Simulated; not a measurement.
Program: an electronic-structure code.

The input (input.yaml):

```yaml
crystal:
  periodic: [false, false, false]
  atoms:
    - { symbol: O, position_ang: [0.082557, 1.179723, -1.813355] }
    - { symbol: Al, position_ang: [0.118763, 1.049142, -0.11224] }
    - { symbol: Si, position_ang: [-0.125779, -1.257578, 0.68129] }
    - { symbol: F, position_ang: [-0.09568, -1.248874, 2.320474] }
    - { symbol: H, position_ang: [0.161007, 1.979927, -2.335757] }
    - { symbol: H, position_ang: [0.298557, 2.350379, 0.786227] }
    - { symbol: H, position_ang: [-1.415181, -1.892253, 0.257874] }
    - { symbol: H, position_ang: [0.975746, -2.160476, 0.215478] }
basis:
  gaussian: { orbitals: def2-SVP }
hamiltonian:
  xc: pbe0
  dispersion: d4
neb:
  order_check: false
  images: 5
  f_tol: 0.03
  max_iterations: 8
  initial_path: linear
  final_atoms:
    - { symbol: O, position_ang: [-0.09959756, 0.2407284, 0.05248118] }
    - { symbol: Al, position_ang: [0.22641531, 1.23193993, 1.37534388] }
    - { symbol: Si, position_ang: [-0.21602451, -0.93038544, -1.10535051] }
    - { symbol: F, position_ang: [1.31421846, 0.70363089, 2.51334438] }
    - { symbol: H, position_ang: [0.40702037, -0.44877549, -2.37463099] }
    - { symbol: H, position_ang: [-0.45939053, 2.62609731, 1.56515592] }
    - { symbol: H, position_ang: [-1.65373554, -1.24596662, -1.35887584] }
    - { symbol: H, position_ang: [0.48108401, -2.17727899, -0.66747702] }
  relax_end_points: true
```

Launched with:

```bash
$ dft run input.yaml --threads 2 --pin off --max-ram 3072MiB --backend cpu --events-out ev --progress --plain --runs-dir out
```

Task: What happens when this is run?

Result: The input was rejected before any iteration.

```
Error: invalid value for `basis.gaussian`: such a run doesn't read neb.relax_end_points; remove what it names
```

The PBE0-D4/def2-SVP path search behind this (8 atoms in its input) lasted 0.02 s of wall time on 2 threads of Intel Xeon 6975P-C (Granite Rapids). The host was shared, so the time is rough. The program was a development build.
